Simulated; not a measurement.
```yaml
crystal:
  periodic: [false, false, false]
  atoms:
    - {symbol: C, position_ang: [-2.076704, 0.114277, -0.756113]}
    - {symbol: Si, position_ang: [-0.388040, -0.687200, -0.710555]}
    - {symbol: Si, position_ang: [0.899193, -0.583075, 1.220116]}
    - {symbol: C, position_ang: [1.725025, 0.905213, 0.376854]}
    - {symbol: S, position_ang: [1.231107, 0.590613, -1.369248]}
    - {symbol: H, position_ang: [-2.825867, -0.553933, -0.321895]}
    - {symbol: H, position_ang: [-2.082980, 1.052621, -0.198594]}
    - {symbol: H, position_ang: [-2.367525, 0.325958, -1.788203]}
    - {symbol: H, position_ang: [-0.439743, -1.956990, -1.486828]}
    - {symbol: H, position_ang: [1.861691, -1.713381, 1.321291]}
    - {symbol: H, position_ang: [0.334869, -0.324743, 2.577137]}
    - {symbol: H, position_ang: [2.813489, 0.926348, 0.444791]}
    - {symbol: H, position_ang: [1.336088, 1.869794, 0.706046]}
basis:
  gaussian: {orbitals: aug-cc-pVDZ}
magnetization: {spin_polarized: true, initial_magnetization: 2}
hamiltonian: {xc: {name: wB97X-V}}
accuracy: high
multiplicity: 3
```

```sh
$ dft run in.yaml --threads 4 --pin off --events-out ev --progress --plain --max-ram 10444MiB
```

Shortened log:

```
Error: YAML parse error: error: line 22 column 1: unknown field `multiplicity`, expected one of crystal, accuracy, basis, kpoints, hamiltonian, magnetization, projection, total_charge, correlation, batch, efield, external_charges, scf, relax, neb, saddle, md, ramp, phonons, dielectric, real_time, elastic, magnetic_configurations, gw, evaluate, workflow, output, checkpoint, execution
  --> <input>:22:1
   |
20 | hamiltonian: {xc: {name: wB97X-V}}
21 | accuracy: high
22 | multiplicity: 3
   | ^ unknown field `multiplicity`, expected one of crystal, accuracy, basis, kpoints, hamiltonian, magnetization, projection, total_charge, correlation, batch, efield, external_charges, scf, relax, neb, saddle, md, ramp, phonons, dielectric, real_time, elastic, magnetic_configurations, gw, evaluate, workflow, output, checkpoint, execution
```

**Question.** Something in this input is off. What?

**Answer.** The input holds a key that doesn't belong there. The program refused the input.
